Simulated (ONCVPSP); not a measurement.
## Reading a pseudo-wave (Am (Z = 95))

Columns: radius, all-electron u(r) and pseudo u(r) of the 6p shell (level -22.90 eV) of americium in the configuration [Xe] 4f14 5d10 5f7 6s2 6p6 7s2; PBEsol, scalar-relativistic, ONCV scheme, ONCVPSP 4.0.1.

| r (bohr) | all-electron | pseudo |
| --- | --- | --- |
| 0.123 | -0.1936 | 0.0115 |
| 0.245 | 0.3129 | 0.0454 |
| 0.368 | 0.0112 | 0.1013 |
| 0.490 | -0.3889 | 0.1762 |
| 0.613 | -0.4522 | 0.2677 |
| 0.735 | -0.2478 | 0.3696 |
| 0.858 | 0.0610 | 0.4773 |
| 0.980 | 0.3570 | 0.5820 |
| 1.103 | 0.5937 | 0.6781 |
| 1.225 | 0.7552 | 0.7569 |
| 1.348 | 0.8503 | 0.8144 |
| 1.470 | 0.8903 | 0.8466 |
| 1.593 | 0.8898 | 0.8537 |
| 1.715 | 0.8610 | 0.8376 |
| 1.838 | 0.8133 | 0.8016 |
| 1.960 | 0.7553 | 0.7509 |
| 2.083 | 0.6914 | 0.6904 |
| 2.205 | 0.6267 | 0.6266 |
| 2.328 | 0.5627 | 0.5627 |
| 2.450 | 0.5024 | 0.5023 |
| 2.573 | 0.4456 | 0.4455 |
| 2.695 | 0.3938 | 0.3938 |
| 2.818 | 0.3464 | 0.3464 |
| 2.940 | 0.3041 | 0.3041 |
| 3.063 | 0.2660 | 0.2660 |
| 3.185 | 0.2325 | 0.2325 |

(1) How many radial nodes do the two functions have?

(2) At about which radius was the pseudo-wave matched?

(3) Is the pseudo-wave norm-conserving?

Answers

(1) The all-electron 6p function has n − l − 1 = 4 (the table is too coarse to show those close to the nucleus); the pseudo-wave has 0, since the states of the same l below it are removed with the core.

(2) 2.30 bohr, where the columns begin to agree (steps of 0.12 bohr).

(3) Yes: the ONCV scheme keeps the norm inside the radius equal to the all-electron one, which fixes the energy derivative of the logarithmic derivative at the level.

Time and hardware: the ONCVPSP run behind this took 4.8 s of wall time on one thread (processor not recorded).
